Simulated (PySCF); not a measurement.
C₃H₉ClSi, charge -1, doublet, at the geometry of the source list (a state made from the parent by changing its charge; the spin is typed, not shown lowest) (in this run its highest filled SCF level lies above zero, so its values depend strongly on the basis, on diffuse functions most of all). Base run: PySCF with DF-B3LYP/cc-pVDZ.

PySCF was given this input:
```python
from pyscf import gto, scf, dft

mol = gto.M(
    atom='''
C    -0.75380000    1.60670000   -0.38300000
Si    0.15680000    0.12590000    0.39550000
C     1.63070000   -0.40330000   -0.68880000
C    -1.03810000   -1.33280000    0.66510000
Cl    0.87940000    0.70570000    2.21790000
H    -1.15930000    1.35190000   -1.35720000
H    -1.57990000    1.93560000    0.24100000
H    -0.08860000    2.45500000   -0.51560000
H     2.17510000   -1.22960000   -0.24070000
H     1.30140000   -0.72230000   -1.67280000
H     2.33400000    0.41300000   -0.82630000
H    -1.45270000   -1.68150000   -0.27560000
H    -1.86870000   -1.05060000    1.30580000
H    -0.53620000   -2.17380000    1.13480000
''',
    basis='cc-pvdz',
    charge=-1,
    spin=1,
    verbose=4,
)

mf = dft.UKS(mol)
mf.xc = 'b3lyp'
mf = mf.density_fit(auxbasis='def2-universal-jkfit')
mf.kernel()
mf.analyze()
```

Each row names what was changed in the base input (with any setting that the change needs).

```
change                                                            ΔE vs base (kcal/mol)  <S^2>  SCF cycles
----------------------------------------------------------------  ---------------------  -----  ----------
base                                                                              0.000  0.750          12
charge = -2; multiplicity = 1                                                     161.7  0.000          12
charge = 1; multiplicity = 2; reference = restricted open-shell                   168.4  0.750          34
charge = 0; multiplicity = 3                                                        [?]    [?]          37
charge = 0; multiplicity = 3; reference = restricted open-shell                   120.5  2.000          23
charge = 1; multiplicity = 2                                                      167.9  0.755          20
charge = -1; multiplicity = 6                                                     369.5  8.755          45
charge = 0; multiplicity = 1                                                        [?]  0.000           8
charge = -1; multiplicity = 4; reference = restricted open-shell                  183.7  3.750          26
reference = restricted open-shell                                                 0.058  0.750          11
charge = -1; multiplicity = 4                                                     182.9  3.754          30
```

Complete the blanks.


- charge = 0; multiplicity = 3, ΔE vs base (kcal/mol): 119.7
- charge = 0; multiplicity = 3, <S^2>: 2.004
- charge = 0; multiplicity = 1, ΔE vs base (kcal/mol): -65.5

Open shells are given as the SCF converged; they aren't shown to be the lowest states, and a large step between rows can be another state.

All states are at the same geometry, so the differences are vertical. Another spin state of an ion may lie lower. Anions depend strongly on diffuse functions, and one that lies above the neutral species isn't bound at this level. A row whose <S^2> is well above S(S+1) is a mixture of spin states.
